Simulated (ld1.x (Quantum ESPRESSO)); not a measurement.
Building the TM potential for mendelevium (PBE, scalar-relativistic).

```json
{"Element": "Md (Z = 101)", "Generator": "ld1.x (Quantum ESPRESSO) 7.5", "Type": "norm-conserving Troullier–Martins (Kleinman–Bylander form)", "Functional": "PBE", "Relativity": "scalar-relativistic", "Frozen core": "[Xe] 4f14 5d10", "Valence charge": "23", "Reference configuration": "5f12 6s2 6p6 6d1 7s2 7p0", "Partial waves": "6p (bound): rc 2.60 bohr; 6d (bound): rc 2.20 bohr; 5f (bound): rc 1.15 bohr; 6s (bound): rc 1.65 bohr", "Local potential": "the s channel", "Core correction": "none"}
```

Occupied shells without a wave of their own: 7s. They enter only through the test configuration that unscreens the potential.

All-electron outer shells of the reference configuration (PBE, scalar-relativistic, ld1.x):

```tsv
shell	level (eV)	outermost node (bohr)	outermost maximum (bohr)
5p	-298.35	0.35	0.60
5d	-147.47	0.37	0.67
6s	-66.49	0.65	1.12
6p	-28.73	0.75	1.36
5f	-10.41	0.36	0.80
7s	-4.98	1.45	3.00
6d	-1.50	0.89	2.14
7p	-1.10	1.91	4.64
```

What the tests gave:

* Cutoffs needed: 200 Ry and 300 Ry (the cutoffs (Ry, on a coarse ladder) from which the occupation-weighted sum of valence levels, in a spherical-Bessel basis at the reference potential, stays within 10 and 1 mRy of its value at 400 Ry)
* Ghost test: no extra level below or beside the all-electron valence levels (p, d, f, s tested) (spherical-Bessel basis up to 400 Ry, 20 bohr box)
* Largest excitation error: -1415 meV (all-electron minus pseudo) for 5f13 6s2 6p6 6d0 7s0 7p0, out of 7 test configurations

The potential misses its own reference levels by up to 0.5 eV.

Generation and tests took about 2.8 s on one core of a shared server CPU.
